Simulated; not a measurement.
Born–Oppenheimer molecular dynamics of CH8AlB2N (13 atoms, charge 0, multiplicity 1). It starts from a relaxed structure.

The calculation used RKS PBE/STO-3G.

| Quantity | Value |
| --- | --- |
| ensemble | NVE (velocity Verlet) |
| time step | 0.5 fs |
| steps asked | 163 |
| starting velocities drawn for | 700 K |
| masses | H 10 u |
| seed | 8503 |

First frame:

```xyz
13
Properties=species:S:1:pos:R:3
B -1.341 0.799 0.996
C -0.574 0.248 -0.184
Al 0.849 1.587 -0.226
B 0.365 -0.968 0.118
N 0.429 -2.059 -0.755
H -0.884 0.777 2.084
H -2.394 1.314 0.847
H -1.098 0.216 -1.156
H 1.582 2.034 1.014
H 1.189 2.099 -1.606
H 1.053 -1.012 1.076
H 0.993 -2.921 -0.571
H -0.149 -2.149 -1.623
```

What does the run give?

All steps were run.

```
steps done                                               : 163
time covered                                             : 81.5 fs
mean temperature over the second half                    : 369 K
spread of the potential energy over the second half      : 6.9 meV per atom
mean potential energy of the second half above the start : 36.3 meV per atom
```

The conserved energy stayed within 0.16 meV per atom of its start (net change 0.074 meV per atom), so the integration is sound. The temperature averaged 0.53 of the 700 K drawn at the start: a run that starts near a minimum puts about half its kinetic energy into the potential. A run of 0.082 ps of so small a system gives no equilibrium averages. Limits of this set-up: minimal basis.

What happens to the structure?

The same pairs are bonded in the first frame and the last. Pairs count as bonded within 1.25 times the sum of covalent radii (0.12 Å more for H–H). This is one draw of velocities; another would differ in detail.

How do temperature and energy run in time?


```csv
time (fs),T (K),potential energy less start (eV),conserved less start (meV/atom)
0.0,700,0.000,0.00
4.0,408,0.417,0.13
8.0,344,0.507,0.11
12.0,467,0.331,0.04
16.0,269,0.614,0.12
20.0,255,0.634,0.11
24.0,415,0.406,0.06
28.0,336,0.518,0.09
32.0,249,0.642,0.12
36.0,363,0.480,0.06
40.0,308,0.558,0.08
44.0,218,0.687,0.13
48.0,399,0.429,0.06
52.0,451,0.356,0.08
56.0,406,0.419,0.10
60.0,420,0.399,0.08
64.0,383,0.452,0.08
68.0,315,0.548,0.11
72.0,373,0.466,0.08
76.0,378,0.459,0.09
80.0,374,0.465,0.09
```

Time of the run: 15 min on 1 thread of Intel(R) Xeon(R) Processor @ 2.50GHz (Skylake/Cascade Lake) (shared host), peak memory 0.096 GiB.
